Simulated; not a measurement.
The numbers below are computed, except where a source is named.
Removal energies from the hassium ion Hs8+, [Rn] 5f14, by Delta-SCF beside the eigenvalue of the level emptied. Code: a radial shooting solver on a logarithmic mesh with Libxc functionals. Model: scalar-relativistic Kohn-Sham, LDA (Slater exchange, Perdew-Wang correlation), spin-polarised, spherical densities, finite nucleus; Fermi nuclear charge, rms radius of each element as measured or else 0.836 A^(1/3) + 0.57 fm. Open shells are filled with parallel spins first.

removed from          final configuration  Delta-SCF (eV)  -eigenvalue (eV)
6p                          [Hg] 5f14 6p5          157.26            148.67
5f                              [Rn] 5f13          160.19            148.28
6s            [Xe] 4f14 5d10 5f14 6s1 6p6          219.17            209.21
5d             [Xe] 4f14 5d9 5f14 6s2 6p6          336.98            324.04

Time and hardware: 5 timed runs behind this needed 0.41 to 0.42 s of wall time each (median 0.41 s), on one thread (processor not recorded).
